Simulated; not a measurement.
The numbers below are computed, except where a source is named.
Species: Sg+. Configuration: [Hg] 5f14 6p4 6d3 7s2 7p2 (not the ground configuration).

Level of theory: Dirac Kohn-Sham, PBE, spin-unpolarised, spherical densities, finite nucleus; open shells are shared between the two j in proportion to 2j + 1; Fermi nuclear charge, rms radius 5.97 fm (estimated from 0.836 A^(1/3) + 0.57 fm) (a radial shooting solver on a logarithmic mesh with Libxc functionals).

Energy parts (eV):
part                       energy
total                 -1108637.47
kinetic                1495314.96
electron-nucleus      -2987511.17
Hartree                 400642.70
exchange-correlation    -17083.96

Orbitals (lengths in bohr, moments of r in powers of bohr):
[
 {"orbital": "1s1/2", "occ.": "2", "eigenvalue (eV)": "-165139.9", "<1/r>": "162.6"},
 {"orbital": "2s1/2", "occ.": "2", "eigenvalue (eV)": "-32694.41", "<1/r>": "42.72"},
 {"orbital": "2p1/2", "occ.": "2", "eigenvalue (eV)": "-31763.75", "<1/r>": "42.99"},
 {"orbital": "2p3/2", "occ.": "4", "eigenvalue (eV)": "-23792.84", "<1/r>": "26.91"},
 {"orbital": "3s1/2", "occ.": "2", "eigenvalue (eV)": "-8630.795", "<1/r>": "15.19"},
 {"orbital": "3p1/2", "occ.": "2", "eigenvalue (eV)": "-8185.404", "<1/r>": "15.16"},
 {"orbital": "3p3/2", "occ.": "4", "eigenvalue (eV)": "-6282.721", "<1/r>": "10.88"},
 {"orbital": "3d3/2", "occ.": "4", "eigenvalue (eV)": "-5584.484", "<1/r>": "10.79"},
 {"orbital": "3d5/2", "occ.": "6", "eigenvalue (eV)": "-5237.611", "<1/r>": "10.07"},
 {"orbital": "4s1/2", "occ.": "2", "eigenvalue (eV)": "-2396.194", "<1/r>": "6.495"},
 {"orbital": "4p1/2", "occ.": "2", "eigenvalue (eV)": "-2183.038", "<1/r>": "6.403"},
 {"orbital": "4p3/2", "occ.": "4", "eigenvalue (eV)": "-1653.273", "<1/r>": "4.944"},
 {"orbital": "4d3/2", "occ.": "4", "eigenvalue (eV)": "-1319.533", "<1/r>": "4.774"},
 {"orbital": "4d5/2", "occ.": "6", "eigenvalue (eV)": "-1229.225", "<1/r>": "4.522"},
 {"orbital": "4f5/2", "occ.": "6", "eigenvalue (eV)": "-789.8352", "<1/r>": "4.298"},
 {"orbital": "4f7/2", "occ.": "8", "eigenvalue (eV)": "-763.9236", "<1/r>": "4.203"},
 {"orbital": "5s1/2", "occ.": "2", "eigenvalue (eV)": "-597.3145", "<1/r>": "2.978"},
 {"orbital": "5p1/2", "occ.": "2", "eigenvalue (eV)": "-505.5050", "<1/r>": "2.870"},
 {"orbital": "5p3/2", "occ.": "4", "eigenvalue (eV)": "-361.1785", "<1/r>": "2.304"},
 {"orbital": "5d3/2", "occ.": "4", "eigenvalue (eV)": "-227.1552", "<1/r>": "2.092"},
 {"orbital": "5d5/2", "occ.": "6", "eigenvalue (eV)": "-206.1657", "<1/r>": "1.988"},
 {"orbital": "6s1/2", "occ.": "2", "eigenvalue (eV)": "-111.1446", "<1/r>": "1.282"},
 {"orbital": "6p1/2", "occ.": "1.33333", "eigenvalue (eV)": "-80.8350", "<1/r>": "1.169"},
 {"orbital": "6p3/2", "occ.": "2.66667", "eigenvalue (eV)": "-54.1689", "<1/r>": "0.9336"},
 {"orbital": "5f5/2", "occ.": "6", "eigenvalue (eV)": "-53.3225", "<1/r>": "1.556"},
 {"orbital": "5f7/2", "occ.": "8", "eigenvalue (eV)": "-49.5470", "<1/r>": "1.515"},
 {"orbital": "6d3/2", "occ.": "1.2", "eigenvalue (eV)": "-20.1927", "<1/r>": "0.6909"},
 {"orbital": "7s1/2", "occ.": "2", "eigenvalue (eV)": "-18.6597", "<1/r>": "0.4991"},
 {"orbital": "6d5/2", "occ.": "1.8", "eigenvalue (eV)": "-18.0390", "<1/r>": "0.6499"},
 {"orbital": "7p1/2", "occ.": "0.666667", "eigenvalue (eV)": "-11.9994", "<1/r>": "0.4186"},
 {"orbital": "7p3/2", "occ.": "1.33333", "eigenvalue (eV)": "-8.7078", "<1/r>": "0.3405"},
 {"orbital": "7d3/2", "occ.": "0", "eigenvalue (eV)": "-3.1947", "<1/r>": "0.2057"},
 {"orbital": "7d5/2", "occ.": "0", "eigenvalue (eV)": "-3.0215", "<1/r>": "0.1968"}
]

The highest occupied level is 7p3/2 at -8.708 eV. The density falls to 0.001 e/bohr^3 at r = 4.91 bohr. Summed over all electrons, <r^2> = 87.82 bohr^2, which gives a Langevin (diamagnetic) susceptibility term of -69.6 x 10^-6 cm^3/mol. The electron density at the nucleus is 2.053e+07 e/bohr^3.

Run time: the calculation behind this took 0.32 s (wall time) on one thread of Arm Neoverse N1. The host was shared, so the time is rough.
